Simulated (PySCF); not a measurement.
Isomers of C7H6OS, mass 138.014 u with the commonest isotopes. Computed with PBE0/pcSseg-1 in PySCF (dipole) on a GFN2-xTB geometry, gas phase. One conformer each, none proved a minimum here; rigid rotors.

Task: Order these by rotational constant A, largest first.
A. `[CH:1]#[C:2][c:3]1[cH:4][cH:5][c:6]([S:7][CH3:8])[o:9]1` with C5–C6–S7–C8 180°
B. `CC1=CC2=C(C=CO2)S1`
C. `[O:1]=[CH:2][c:3]1[cH:4][cH:5][cH:6][cH:7][c:8]1[SH:9]` with O1–C2–C3–C4 180°, C7–C8–S9–H 180°

Result: B (3609 MHz), A (3105 MHz), C (2221 MHz).

Task: Order these by rotational constant B, largest first.
A. `[CH:1]#[C:2][c:3]1[cH:4][cH:5][c:6]([S:7][CH3:8])[o:9]1` with C5–C6–S7–C8 180°
B. `Cc1cc2occc2s1`
C. `[O:1]=[CH:2][c:3]1[cH:4][cH:5][cH:6][cH:7][c:8]1[SH:9]` with O1–C2–C3–C4 180°, C7–C8–S9–H 180°

Result: C (1322 MHz), B (1142 MHz), A (880.1 MHz).

Task: Order these by rotational constant C, smallest first.
A. `CC1=CC2=C(C=CO2)S1`
B. `[CH:1]#[C:2][c:3]1[cH:4][cH:5][c:6]([S:7][CH3:8])[o:9]1` with C5–C6–S7–C8 180°
C. `[O:1]=[CH:2][c:3]1[cH:4][cH:5][cH:6][cH:7][c:8]1[SH:9]` with O1–C2–C3–C4 180°, C7–C8–S9–H 180°

Result: B (688.7 MHz), C (828.6 MHz), A (872.0 MHz).

```json
{"SMILES": "O=Cc1ccccc1S", "point group": "Cs", "Ia (u·Å²)": "227.60", "Ib (u·Å²)": "382.33", "Ic (u·Å²)": "609.93", "κ": "-0.29", "μa (D)": "3.20", "μb (D)": "0.82", "μc (D)": "0.00"}
{"SMILES": "C#Cc1ccc(SC)o1", "point group": "Cs", "Ia (u·Å²)": "162.78", "Ib (u·Å²)": "574.25", "Ic (u·Å²)": "733.81", "κ": "-0.84", "μa (D)": "0.27", "μb (D)": "0.60", "μc (D)": "0.00"}
{"SMILES": "Cc1cc2occc2s1", "point group": "Cs", "Ia (u·Å²)": "140.05", "Ib (u·Å²)": "442.60", "Ic (u·Å²)": "579.54", "κ": "-0.80", "μa (D)": "0.48", "μb (D)": "0.05", "μc (D)": "0.00"}
```

Time and hardware: 3 timed runs behind this (PBE0/pcSseg-1 NMR shielding; inputs of 15 atoms) took 27 to 56 s of wall time each, on one thread of Arm Neoverse N1 (where recorded). Some hosts were shared, so the times are rough.
